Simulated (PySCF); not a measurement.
How PBE and B3LYP compare on the HOMO–LUMO gap of the Kohn–Sham levels of molecules with a metal or metalloid centre.

Values in eV, from PySCF. Where two bases are given, the first is that of PBE. B3LYP is a level with its own limits.

```csv
system,basis,PBE,B3LYP,PBE − B3LYP
C[SiH](C)[NH][Al]([OH])[OH] singlet,def2-SVP,4.85,6.52,-1.67
Al(Me)(OMe)2 singlet,def2-TZVP,5.46,7.35,-1.88
Cl[SiH](Cl)C[CH2][GeH3] singlet,def2-TZVP,6.36,8.10,-1.74
Cd(I)(SiMe3) singlet,def2-TZVP,2.62,3.80,-1.19
Sn(H)2(Et)(Vi) singlet,def2-TZVP,5.14,6.81,-1.66
In(Cl)(OH)2(NH3) singlet,def2-TZVP,4.14,6.09,-1.95
B(F)(OH)2 singlet,def2-TZVP,7.50,9.41,-1.91
Si(Me)2(OMe)(OSiH3) singlet,def2-SVP,6.19,8.10,-1.91
Si(Cl)2(H)(tBu) singlet,def2-SVP,6.88,8.72,-1.84
C[Si](O)(O)O[Si](C)(O)O singlet,def2-SVP,7.06,8.92,-1.86
Si(H)3(NHtBu) singlet,def2-SVP,5.26,7.03,-1.77
F[SiH](F)S[SiH](F)F singlet,def2-TZVP,5.87,7.58,-1.71
Zn(H)(SiH3) singlet,def2-TZVP,4.46,5.78,-1.32
CB(C)[O][Al]([OH])[OH] singlet,def2-TZVP,4.89,6.62,-1.73
Si(Me)(Vi)(OEt)(NH2) singlet,def2-SVP,4.39,6.39,-2.01
Si(F)(Cl)2(Br) singlet,def2-TZVP,5.84,7.60,-1.76
[OH][Al]([OH])[SiH2][Si](O)(O)O singlet,def2-TZVP,4.56,6.07,-1.51
B(Cl)(GeH3)(H) singlet,def2-TZVP,3.54,5.34,-1.79
B(OH)(OMe)(OtBu) singlet,def2-SVP,7.00,8.86,-1.86
In(H)3 singlet,def2-TZVP,4.34,5.78,-1.45
Si(CCH)(Cl)2(H) singlet,def2-TZVP,5.61,7.34,-1.73
Si(OH)3(SH) singlet,def2-TZVP,5.69,7.25,-1.56
CB(C)C#C[SiH3] singlet,def2-TZVP,3.85,5.55,-1.70
disiloxane singlet,def2-TZVP,6.17,8.05,-1.89
```

The mean difference from B3LYP is -1.73 eV (median -1.75) and the mean absolute one 1.73 eV (median 1.75); PBE lies above in 0 and below in 24 of 24 cases. It is closest for Cd(I)(SiMe3) singlet (-1.19), Zn(H)(SiH3) singlet (-1.32), In(H)3 singlet (-1.45) and furthest off for Si(Me)(Vi)(OEt)(NH2) singlet (-2.01), In(Cl)(OH)2(NH3) singlet (-1.95), B(F)(OH)2 singlet (-1.91).
